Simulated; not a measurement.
Species: Ge V. Configuration: [Ar] 3d10 (the NIST ground configuration). All-electron calculation, Dirac Kohn-Sham, PBE, spin-unpolarised, spherical densities, finite nucleus; Fermi nuclear charge, rms radius 4.0742 fm. Program: a radial shooting solver on a logarithmic mesh with Libxc functionals.

Spin-orbit splittings of the eigenvalues, e(l+1/2) - e(l-1/2), with zeta = 2 splitting/(2l+1) and mean radii in bohr:

shell  occ.  splitting (eV)  zeta (eV)  <r> j=l-1/2  <r> j=l+1/2
2p        6           31.89      21.26       0.1812       0.1848
3p        6           4.284      2.856       0.6385       0.6490
3d       10          0.5984     0.2394       0.7143       0.7188
4p        0          0.4687     0.3125        1.983        2.004

Time and hardware: the calculation behind this took 0.08 s on one thread (processor not recorded).
